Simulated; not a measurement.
Q: The actinium ion Ac20+, configuration [Xe] 4f14 5d1. All-electron calculation, scalar-relativistic Kohn-Sham, LDA (Slater exchange, VWN5 correlation), spin-polarised, spherical densities, finite nucleus; open shells are filled with parallel spins first (spin-orbit coupling, left out, can overturn this in heavy ions); Fermi nuclear charge, rms radius 5.6697 fm. Program: a radial shooting solver on a logarithmic mesh with Libxc functionals. Some entries of the table are withheld. Estimate them.

orbital,occ.,eigenvalue (eV),<r^2> (bohr^2),<r> (bohr)
1s up,1,-107353.9,0.0002876,0.01434
1s down,1,-107353.9,0.0002876,0.01434
2s up,1,-20183.37,0.004315,0.06024
2s down,1,-20183.12,0.004315,0.06024
2p up,3,-17038.19,0.003791,0.05563
2p down,3,-17037.97,0.003791,0.05563
3s up,1,-5356.611,0.02762,0.1553
3s down,1,-5356.476,0.02762,0.1553
3p up,3,-4475.080,0.02924,0.1587
3p down,3,-4474.937,0.02924,0.1587
3d up,5,-3668.489,0.02427,0.1441
3d down,5,-3668.294,0.02427,0.1441
4s up,1,-1646.719,0.1281,0.3370
4s down,1,-1646.473,0.1281,0.3370
4p up,3,-1356.932,0.1479,0.3610
4p down,3,-1356.679,0.1479,0.3610
4d up,5,-1051.541,0.1612,0.3745
4d down,5,-1051.244,0.1611,0.3744
4f up,7,-723.0061,0.1616,0.3717
4f down,7,-722.6809,0.1614,0.3715
5s up,1,-659.9952,0.5184,0.6823
5s down,1,-658.7287,0.5176,0.6818
5p up,3,-563.7516,0.6229,0.7472
5p down,3,-562.3204,0.6222,0.7467
5d up,1,-455.0026,0.7666,(1)
5d down,0,-453.4799,0.7663,(2)
6s up,0,(3),(4),1.197
6s down,0,(5),(6),1.199
6p up,0,-313.0955,1.884,1.301
6p down,0,-312.1296,1.891,1.304

A: 
(1) 5d up <r> (bohr): 0.8266
(2) 5d down <r> (bohr): 0.8264
(3) 6s up eigenvalue (eV): -353.9211
(4) 6s up <r^2> (bohr^2): 1.589
(5) 6s down eigenvalue (eV): -352.7856
(6) 6s down <r^2> (bohr^2): 1.594

Cost: the calculation behind this took 0.25 s of wall time on one thread (processor not recorded).
